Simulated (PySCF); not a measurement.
**Vertical excitation energies**

C₅H₉NOSi.
Atom-mapped SMILES: `[N:1]#[C:2][CH2:3][O:4][SiH:5]1[CH2:6][CH2:7][CH2:8]1` (hydrogens: H9, H10 on C3; H11 on Si5; H12, H13 on C6; H14, H15 on C7; H16, H17 on C8)

Method used: PySCF 2.14.0, density-fitted response routines, TDDFT CAM-B3LYP/def2-SVPD, vertical, gas phase, core orbitals frozen in the response. One conformer (not necessarily the lowest) at the GFN2-xTB geometry, without solvent, vibrations or thermal averaging. Torsions of this conformer, `[N:1]#[C:2][CH2:3][O:4][SiH:5]1[CH2:6][CH2:7][CH2:8]1`: C2–C3–O4–Si5 -175°, C3–O4–Si5–C6 178°.

```csv
state,E (eV),E (kJ/mol),λ (nm),f,|μ| (D),"main configurations (H = HOMO, L = LUMO)"
S1,6.80,656,182.4,0.022,0.92,H→L (78%)
S2,7.25,700,170.9,0.0090,0.57,"H-1→L (63%), H-1→L+2 (13%), H→L+1 (8%)"
S3,7.38,712,167.9,0.027,0.97,"H-2→L (19%), H→L+1 (15%), H-2→L+1 (10%)"
S4,7.52,725,164.9,0.036,1.13,"H→L+1 (48%), H→L+3 (16%)"
S5,7.65,738,162.0,0.049,1.30,H→L+2 (72%)
S6,7.74,747,160.2,0.019,0.79,"H-1→L+1 (41%), H-1→L+2 (32%)"
S7,7.97,769,155.6,0.023,0.87,"H-1→L+2 (37%), H-1→L+1 (21%), H-1→L+3 (20%)"
S8,8.08,779,153.5,0.011,0.60,H-5→L (12%)
```

Triplets (Tamm–Dancoff): T1 6.38 eV, H→L (66%), H→L+2 (13%); T2 6.40 eV, H-5→L+1 (11%), H-5→L (8%); T3 6.80 eV, H-2→L (15%), H-2→L+1 (9%).

The lowest singlet lies at 6.80 eV (182 nm, vacuum ultraviolet) and is weak; its leading configuration is HOMO→LUMO (78%). The most intense listed level is S5 at 7.65 eV (162 nm, f = 0.049), 0.86 eV above S1. Löwdin shares by element: HOMO carbon 47% or more, silicon 19%, oxygen 12% (atoms not listed hold the other 22%); LUMO carbon 28% or more, silicon 20%, hydrogen 10% or more (atoms not listed hold the other 41%). Orbital energies (eV): HOMO-3 -10.98, HOMO-2 -10.75, HOMO-1 -9.67, HOMO -9.32, LUMO 0.60, LUMO+1 1.19, LUMO+2 1.23. Of the 8 states listed, 7 reach f = 0.01 and none stays under 0.0005. The oscillator strengths of these states sum to 0.195; summed over the whole spectrum of an exact calculation they would give the number of electrons, 68 (Thomas–Reiche–Kuhn). Singlets were solved by full linear response, triplets in the Tamm–Dancoff approximation.

The run took 92 s wall (grids of density and orbitals included) on one thread, Intel Xeon Platinum 8259CL at 2.50 GHz (x86_64), shared host with 96 logical CPUs at a one-minute load of 35, and the process peaked at 1.1 GiB of memory.
